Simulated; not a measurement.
Reactions of AlFH₄N₂ (`[NH2][Al]([NH2])[F]`).

Computed with an electronic-structure code on PBE0-D4/def2-TZVP structures; ΔE is electronic, products minus reactants. CCSD(T)/CBS is the MP2 limit (def2-TZVPP, def2-QZVPP) plus CCSD(T) − MP2 in def2-TZVPP, frozen cores. This one scheme is used for every species. Functionals use def2-TZVPP. Elements past krypton have def2 core potentials. For Br, Ga, In, Mg, Sn outer-core shells are correlated without core-valence functions, which leaves a few kJ/mol of doubt a bond. Scalar relativity is left out up to krypton. Each species was taken in one conformer, which may not be the lowest.

```csv
reaction,HF/CBS(def2) (kcal/mol),ωB97X-V (kcal/mol),ωB97M-V (kcal/mol),CCSD/CBS(def2) (kcal/mol)
`[NH2][Al]([NH2])[F]` + `N[SiH2][SnH3]` → `N[SiH2][Al]([NH2])[F]` + `[NH2][SnH3]`,29.8,27.5,29.4,29.4
`[NH2][Al]([NH2])[F]` + `[SiH3]OB(Cl)Br` → `[NH2][Al]([F])[O][SiH3]` + `NB(Cl)Br`,-17.2,-15.3,-15.2,-15.5
`[NH2][Al]([NH2])[F]` + `BCCCCl` → `[BH2][Al]([NH2])[NH2]` + `FCCCCl`,70.9,69.3,71.3,72.4
`[NH2][Al]([NH2])[F]` + `FC(F)(F)O[SiH3]` → `[NH2][Al]([NH2])[O][SiH3]` + `FC(F)(F)F`,5.8,8.2,8.0,8.3
`[NH2][Al]([NH2])[F]` + `[F][GaH][O][SiH3]` → `[NH2][AlH][NH2]` + `[F][Ga]([F])[O][SiH3]`,28.6,29.1,30.4,31.2
`[NH2][Al]([NH2])[F]` + `C#[C][InH][NH2]` → `C#[C][Al]([NH2])[F]` + `[NH2][InH][NH2]`,13.1,11.2,11.4,10.8
`[NH2][Al]([NH2])[F]` + `C[Si@H]1S[C@H]1F` → `[CH3][Al]([NH2])[NH2]` + `F[C@H]1S[Si@@H]1F`,15.3,15.1,14.6,15.6
`[NH2][Al]([NH2])[F]` + `C[Si](F)(Cl)Br` → `[NH2][Al]([F])[Br]` + `C[Si](N)(F)Cl`,-14.9,-12.2,-12.0,-12.0
`[NH2][Al]([NH2])[F]` + `[OH][Al]([OH])[O][SiH3]` → `[NH2][Al]([NH2])[OH]` + `[OH][Al]([F])[O][SiH3]`,2.5,2.7,2.8,2.4
`[NH2][Al]([NH2])[F]` + `C[CH2][Mg][F]` → `C[CH2][Al]([NH2])[NH2]` + `[F][Mg][F]`,-0.1,-1.3,-0.5,-0.2
```

Task: Give the CCSD(T)/CBS values in the same order. (Best estimate.)

Result: the program gave: 28.7, -15.0, 72.2, 8.5, 30.8, 10.4, 15.5, -11.6, 2.4, -0.4 kcal/mol.

Largest T1 diagnostic: 0.016, for `C#[C][InH][NH2]`.

Wall times of runs on species here (3 to 14 atoms): PBE0-D4/def2-TZVPP single point (31 runs), 0.65 to 4.6 s each on 2 to 4 threads; wB97M-V/def2-TZVPP single point (31 runs), 2.9 to 20 s each on 2 to 4 threads; CCSD(T)/def2-QZVPP single point (5 runs), 15 s to 8.8 min each on 2 to 4 threads, plus one NVIDIA H100 GPU for 3 of the runs; PBE0-D4/def2-TZVP vibrational analysis (26 runs), 13 s to 3.4 min each on 2 to 4 threads, plus one NVIDIA H100 GPU for one of the runs. They ran on various AMD EPYC, Arm Neoverse and Intel Xeon processors (where recorded). Some hosts and some GPUs were shared with other jobs. The program was a development build.
